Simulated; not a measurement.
Consider the isomerisation: `CC1BN1` → `C=NBC`.

Computed with an electronic-structure code on PBE0-D4/def2-TZVP structures; ΔE is electronic, products minus reactants. CCSD(T)/CBS is the MP2 limit (def2-TZVPP, def2-QZVPP) plus CCSD(T) − MP2 in def2-TZVPP, frozen cores. Each species was taken in one conformer, which may not be the lowest.

`CC1BN1`:

Cartesian coordinates in Å:
```
C -1.259 0.165 0.154
C 0.196 -0.035 0.491
B 1.375 0.547 -0.355
N 1.045 -0.750 -0.469
H -1.847 -0.745 0.316
H -1.689 0.949 0.784
H -1.386 0.467 -0.888
H 0.367 -0.304 1.536
H 2.102 1.394 -0.750
H 1.097 -1.688 -0.820
```

`C=NBC`:

```xyz
10

C     0.571   -1.194   -1.622
N     0.208   -0.269   -0.880
B    -0.189    0.747   -0.068
C    -0.378    0.554    1.482
H    -0.153   -1.860   -2.104
H     1.629   -1.384   -1.827
H    -0.387    1.804   -0.603
H     0.267    1.251    2.026
H    -0.164   -0.458    1.829
H    -1.404    0.809    1.767
```

```csv
species,CCSD(T)/CBS(def2) energy (Eh)
`CC1BN1`,-159.18282
`C=NBC`,-159.21633
```

Q: Work out ΔE.

A: ΔE = (-159.21633) − (-159.18282) = -0.03351 Eh = -0.91 eV.

Largest T1 diagnostic among the species: 0.014.

In def2-TZVPP, CCSD(T) changes the Hartree–Fock value by +0.15 eV (the triples alone add −0.01 eV) and MP2 changes it by +0.26 eV. From PBE to PBE0 (25 % exact exchange), in def2-TZVPP and without D4, ΔE moves by +0.10 eV.

Wall times of runs on species here (10 atoms): PBE0-D4/def2-TZVPP single point (2 runs), 1.4 to 2.8 s each; PBE0-D4/def2-TZVP relaxation (2 runs), 17 to 19 s each; CCSD(T)/def2-TZVPP single point (2 runs), 22 to 71 s each; PBE0-D4/def2-TZVP vibrational analysis (2 runs), 61 s to 2.2 min each. They ran on 2 threads of Arm Neoverse V1 or Intel Xeon 6975P-C. The hosts were shared with other jobs. The program was a development build.
